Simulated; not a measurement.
A set of 12 reactions (ligand exchange), with CCSD(T)/CBS values in kJ/mol:

| reaction | ΔE |
| --- | --- |
| `C[BH][AlH][F]` + H₂Se → `[F][AlH][SeH]` + `BC` | -157.2 |
| `[CH3][AlH][O]CS` + HCl → `[CH3][AlH][Cl]` + `OCS` | -6.7 |
| `F[SiH](Cl)[SiH2][SiH3]` + `O[SiH2]S` → `[SiH3][SiH2]O[SiH2]S` + `F[SiH2]Cl` | -95.9 |
| `[OH][Al]1[CH2][CH]1[SiH3]` + `[NH2][SnH2][OH]` → `[OH][SnH2][NH][SiH3]` + `[OH][Al]1[CH2][CH2]1` | -37.0 |
| `F[SiH2][SiH2]Cl` + `O[SiH2]F` → `F[SiH2]O[SiH2]F` + `[SiH3]Cl` | -140.2 |
| `N[CH]([SiH3])[ZnH]` + `C#C[SeH]` → `C#C[Se][SiH3]` + `N[CH2][ZnH]` | -70.9 |
| `CC1[SiH2]N1[SiH3]` + `[OH][Ga]([OH])[OH]` → `[OH][Ga]([OH])[O][SiH3]` + `CC1N[SiH2]1` | -31.0 |
| `O[SiH](F)[SiH2]Br` + `BO` → `BO[SiH2]Br` + `O[SiH2]F` | -99.3 |
| `N[CH]([SiH3])[ZnH]` + `[CH3][AlH][OH]` → `[CH3][AlH][O][SiH3]` + `N[CH2][ZnH]` | -113.2 |
| `[MgH][N]([SiH3])[SiH3]` + `CNC` → `C[N](C)[MgH]` + `[SiH3]N[SiH3]` | 56.9 |
| `[GeH3][NH][GeH3]` + H₂Te → `[GeH3][TeH]` + `[NH2][GeH3]` | -57.3 |
| `FC[C]1=[C]([SiH3])[AlH]1` + `[SiH3]S[SiH2]S` → `[SiH3]S[SiH2]S[SiH3]` + `FC[C]1=[CH][AlH]1` | -48.4 |

Gas-phase electronic energies from the program, PBE0-D4/def2-TZVP geometries. CBS: MP2 limit from def2 TZ/QZ plus the TZ coupled-cluster correction, frozen cores. This one scheme is used for every species. Functionals use def2-TZVPP. Elements past krypton have def2 core potentials. For Br, Ga, Ge, Mg, Se, Sn, Te outer-core shells are correlated without core-valence functions, which leaves a few kJ/mol of doubt a bond. Scalar relativity is left out up to krypton. Each species was taken in one conformer, which may not be the lowest. Close contacts that the SMILES don't draw, and that count in the energies: S···Al 2.56 Å in `[CH3][AlH][O]CS`; H···Al 1.90 Å in `[OH][Al]1[CH2][CH]1[SiH3]`.

(1) Give the mean, mean absolute and largest difference (level minus CCSD(T)/CBS, kJ/mol) for: PBE-D4, r2SCAN-D4, B2PLYP, PBE, PBE0, HF/def2-TZVPP, MP2/def2-TZVPP, SCS-MP2/def2-TZVPP, CCSD(T)/def2-TZVPP, HF/def2-QZVPP, MP2/def2-QZVPP, SCS-MP2/def2-QZVPP, HF/CBS(def2), CCSD/CBS(def2). (Estimate.)

The largest T1 diagnostic in the set is 0.014, for `N[CH]([SiH3])[ZnH]` (customary mark 0.02).

CCSD(T)/CBS is a level of theory with its own doubt, and the functionals carry their triple-zeta basis error, so these figures describe this set and don't rank the functionals.

## Answers

(1) The program gave:
```json
{"level": "PBE-D4", "mean": "12.0", "mean absolute": "14.4", "largest": "31.6"}
{"level": "r2SCAN-D4", "mean": "3.9", "mean absolute": "5.2", "largest": "10.8"}
{"level": "B2PLYP", "mean": "-2.6", "mean absolute": "3.5", "largest": "-7.7"}
{"level": "PBE", "mean": "10.6", "mean absolute": "13.6", "largest": "29.6"}
{"level": "PBE0", "mean": "5.7", "mean absolute": "8.3", "largest": "20.6"}
{"level": "HF/def2-TZVPP", "mean": "-16.2", "mean absolute": "17.0", "largest": "-35.0"}
{"level": "MP2/def2-TZVPP", "mean": "-2.6", "mean absolute": "4.0", "largest": "-9.1"}
{"level": "SCS-MP2/def2-TZVPP", "mean": "-4.4", "mean absolute": "6.1", "largest": "-13.1"}
{"level": "CCSD(T)/def2-TZVPP", "mean": "0.9", "mean absolute": "2.7", "largest": "7.4"}
{"level": "HF/def2-QZVPP", "mean": "-16.9", "mean absolute": "17.9", "largest": "-37.0"}
{"level": "MP2/def2-QZVPP", "mean": "-3.4", "mean absolute": "4.2", "largest": "-9.8"}
{"level": "SCS-MP2/def2-QZVPP", "mean": "-5.2", "mean absolute": "5.7", "largest": "-13.1"}
{"level": "HF/CBS(def2)", "mean": "-17.0", "mean absolute": "18.1", "largest": "-37.3"}
{"level": "CCSD/CBS(def2)", "mean": "-2.6", "mean absolute": "2.6", "largest": "-5.8"}
```

Wall times of runs on species here (2 to 14 atoms): PBE-D4/def2-TZVPP single point (45 runs), 0.25 to 6 s each on 2 to 4 threads, plus one NVIDIA H100 GPU for one of the runs; PBE0-D4/def2-TZVPP single point (45 runs), 0.2 to 7.5 s each on 2 to 4 threads, plus one NVIDIA H100 GPU for one of the runs; CCSD(T)/def2-QZVPP single point (10 runs), 0.95 to 37 s each on 2 threads, plus one NVIDIA H100 GPU for 5 of the runs; MP2/def2-QZVPP single point (33 runs), 5.5 to 48 s each on 2 to 4 threads, plus one NVIDIA H100 GPU for 2 of the runs; CCSD(T)/def2-TZVPP single point (43 runs), 0.25 s to 16 min each on 2 to 4 threads, plus one NVIDIA H100 GPU for 6 of the runs; PBE0-D4/def2-TZVP vibrational analysis (34 runs), 1.5 s to 4.7 min each on 2 to 4 threads. They ran on various AMD EPYC, Arm Neoverse and Intel Xeon processors (where recorded). Some hosts and some GPUs were shared, and the program was a development build.
